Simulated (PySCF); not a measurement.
## How methods differ on the electron affinity of Fr

Fr⁻ [Rn] 7s2 (1S) → Fr [Rn] 7s1 (2S), as a difference of total energies. Computed with PySCF 2.14 in aug-cc-pwCVTZ-X2C (12s11p9d5f, 125 functions), with scalar relativity by spin-free X2C-1e. Correlated levels: valence: [Rn] frozen. The calculations carry no spin-orbit coupling.

```
           method  electron affinity (eV)
              UHF                  -0.060
    MP2 (valence)                   0.275
SCS-MP2 (valence)                   0.342
   CCSD (valence)                   0.421
```

A negative affinity means that the anion lies above the atom at that level of theory.

With two correlated electrons CCSD is exact in that space.

The coupled-cluster amplitudes are large for Fr⁻ (T1 above 0.03 or a double amplitude above 0.15), so a single reference is strained.
